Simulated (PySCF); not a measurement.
[No(HCN)]2+ at several levels of theory

Computed with PySCF 2.14.0 (density fitting, no spin-orbit coupling) at the geometry relaxed with PBE0:

```xyz
4
[No(HCN)]2+ (singlet)
No    0.0000    0.0000   -0.0937
N     0.0000    0.0000    2.2583
C     0.0000    0.0000    3.4106
H     0.0000    0.0000    4.5065
```

```csv
level,basis,state,HOMO (eV),gap (eV),charge on No1 (e),population of f-type functions on No1 (core shells left out),dipole about the centre of mass (D),largest force component (eV/Å)
PBE0,"No Stuttgart RSC 1997 with ECP60, N def2-SVP, C def2-SVP, H def2-SVP",singlet,-19.80,7.17,1.75,14.00,4.91,0.00
revPBE,the same,singlet,-17.05,3.48,1.73,13.99,4.90,1.77
PBE0,"No Stuttgart RSC 1997 with ECP60, N def2-TZVP, C def2-TZVP, H def2-TZVP",singlet,-19.83,7.18,1.79,13.99,4.90,1.07
```

Charges are Mulliken's, which hang on the basis. The relaxation used the grid (50, 194), these runs (75, 302) or, all-electron (x2c bases, spin-free X2C Hamiltonian), (99, 590).

What does TPSS with No Stuttgart RSC 1997 with ECP60, N def2-SVP, C def2-SVP, H def2-SVP give here?

state singlet, HOMO (eV) -17.06, gap (eV) 3.73, charge on No1 (e) 1.74, population of f-type functions on No1 (core shells left out) 13.99, dipole about the centre of mass (D) 4.92, largest force component (eV/Å) 1.26. Time: 9.6 s on 2 threads of Arm Neoverse V2, on a shared host, from an already converged density.

In the first row's basis the gap widens with exact exchange: 3.5 to 3.7 eV for revPBE, TPSS (none); 7.2 eV for PBE0 (a fixed share).

No other spin state of this charge was computed.
